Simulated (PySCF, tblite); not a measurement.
C₂H₃BF₄Ge.
SMILES with atom numbers: `[F:1][B:2]([GeH3:3])[C:4]([F:5])=[C:6]([F:7])[F:8]` (hydrogens: H9, H10, H11 on Ge3)

Structure used (GFN2-xTB), in Å, numbered top down from 1:
```
atom  x, y, z in Å
F1     0.1915    1.7244    1.0317
B2     0.2947    0.5967    0.3708
Ge3    2.0239   -0.3395   -0.0692
C4    -1.0027   -0.0967   -0.1254
F5    -0.7786   -1.2590   -0.7978
C6    -2.2780    0.2817    0.0124
F7    -2.6402    1.3824    0.6372
F8    -3.3382   -0.3597   -0.4377
H9     2.0671   -1.7214    0.4836
H10    3.2693    0.3270    0.4037
H11    2.1968   -0.5333   -1.5352
```

Jobs on this species (11 atoms, 88 electrons) with PySCF (density fitting). Hardware of each: Arm Neoverse N1, one thread, no GPU, shared host. The host was shared with other jobs, so the times are rough.

Task: Rank these jobs by wall time, shortest first.
B. CAM-B3LYP/def2-SVPD; 8 singlets by full TDDFT, 3 Tamm–Dancoff triplets, polarisability; 214 basis functions
C. PBE0/pcSseg-1; shieldings, charges and field gradients, density and orbital grids written; 175 basis functions

Result: C (51 s), B (89 s).

All jobs:

```csv
level and settings,work,basis functions,SCF cycles,wall time
PBE0/pcSseg-1,"shieldings, charges and field gradients, density and orbital grids written",175,12,51 s
CAM-B3LYP/def2-SVPD,"8 singlets by full TDDFT, 3 Tamm–Dancoff triplets, polarisability",214,13,89 s
```
